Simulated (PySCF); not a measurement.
**A computed series [M(OCH3)2]+**

Computed with PySCF 2.14.0, PBE0, def2-SVP on the ligands, density fitting, scalar-relativistic core potentials, no spin-orbit coupling, vacuum. Each member is relaxed from one template within its symmetry. Distances are means of the shortest metal–ligand contacts, charges and spins Mulliken's; removal energies are rigid, with the ligand's formal charge and no counterpoise, so too large; for an anion taken off a cation in vacuum most of it is the attraction of opposite charges, and multiply charged cations can part far more cheaply with an electron moved from ligand to metal. lcecp potentials hold a fixed number of 4f electrons in the core, out of states, spins and gaps.

```tsv
metal	basis on the metal	point group	M–OCH3 (Å)	charge on M (e)	removal of one OCH3 (eV)	unstable modes (below −25 cm⁻¹)
Y	def2-SVP with ECP28	Cs	1.941	1.32	16.49	2 (soft)
Ce	lcecp-1-SVP with ECP47	C2v	2.052	1.49	15.64	2 (soft)
Gd	lcecp-1-SVP with ECP53	C2	1.977	1.42	16.20	2 (soft)
Ho	lcecp-1-SVP with ECP56	C2v	1.945	1.40	16.49	2 (soft)
Yb	lcecp-1-SVP with ECP59	C2	1.916	1.40	16.75	2 (soft)
Bi	def2-SVP with ECP60	C2	2.014	1.40	17.07	1 (soft)
```

Q: A further member has point group C2v, M–OCH3 (Å) 2.011, charge on M (e) 1.43, removal of one OCH3 (eV) 15.95, unstable modes (below −25 cm⁻¹) 2 (soft). Which metal is it?

A: Pm, lcecp-1-SVP with ECP50. The answer isn't unique; the calculation gave this one.

From Ce to Yb the M–OCH3 distance shrinks by 0.14 Å, the lanthanide contraction, and the energy to remove one OCH3 rises by 1.11 eV.

Members with unstable modes aren't minima as they stand: saddle points kept by symmetry or, where the modes are soft, flat surfaces and noise. Moved off a saddle point of the template and relaxed again: Y, Gd, Yb, Bi. One start shape was tried for each, so a minimum needn't be the lowest isomer.

Run times: 28 timed runs behind this (inputs of 11 atoms) took 0.7 s to 2.8 min of wall time each (median 23 s), on 2 threads of various Arm Neoverse and Intel Xeon processors. The hosts were shared with other jobs.
